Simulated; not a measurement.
Results at the PBE0-D4/def2-TZVP geometry: HOMO–LUMO gap (B3LYP/def2-TZVPP) 5.28 eV; HOMO energy (PBE/def2-TZVPP) -5.97 eV; size of the dipole moment (B3LYP/def2-TZVPP) 1.65 D.

Each molecule was computed in one conformer, which needn't be the lowest.

Which molecule gave them?
A. `N=C(O)Br`
B. `C=N[CH]([AlH2])[SiH3]`
C. `C=C(F)[SiH2]Cl`
D. `C[CH2][AlH][I]`

B. The others give `C=C(F)[SiH2]Cl`: 6.75, -6.87, 2.04; `C[CH2][AlH][I]`: 5.60, -6.30, 1.82; `N=C(O)Br`: 7.27, -6.78, 3.02.

B3LYP here is the variant with VWN-RPA as its local correlation; programs differ in this.

Wall times of runs on species here: PBE0-D4/def2-TZVP vibrational analysis (2 runs), 67 s to 3.1 min each. They ran on 2 to 4 threads of Arm Neoverse V2. Shared hosts; development build.
